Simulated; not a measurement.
Results of a calculation; reference values are marked as such.
Problem. Neutral curium: order these configurations by energy. Code: a radial shooting solver on a logarithmic mesh with Libxc functionals. Model: scalar-relativistic Kohn-Sham, r2SCAN, spin-polarised, spherical densities, finite nucleus; meta-GGA in the generalised Kohn-Sham scheme; Fermi nuclear charge, rms radius of each element as measured or else 0.836 A^(1/3) + 0.57 fm. Open shells are filled with parallel spins first. [Rn] 5f7 6d1 7s1 7p1; [Rn] 5f7 6d1 7s2; [Rn] 5f7 6d2 7s1; [Rn] 5f7 7s2 7p1; [Rn] 5f8 7s2.

Solution. From the lowest, in eV above it: [Rn] 5f7 6d1 7s2 0.000; [Rn] 5f8 7s2 0.144; [Rn] 5f7 6d2 7s1 0.758; [Rn] 5f7 7s2 7p1 1.627; [Rn] 5f7 6d1 7s1 7p1 2.002.

Cost: 5 timed runs behind this needed 0.25 to 2.7 s of wall time each (median 0.26 s), on one thread (processor not recorded).
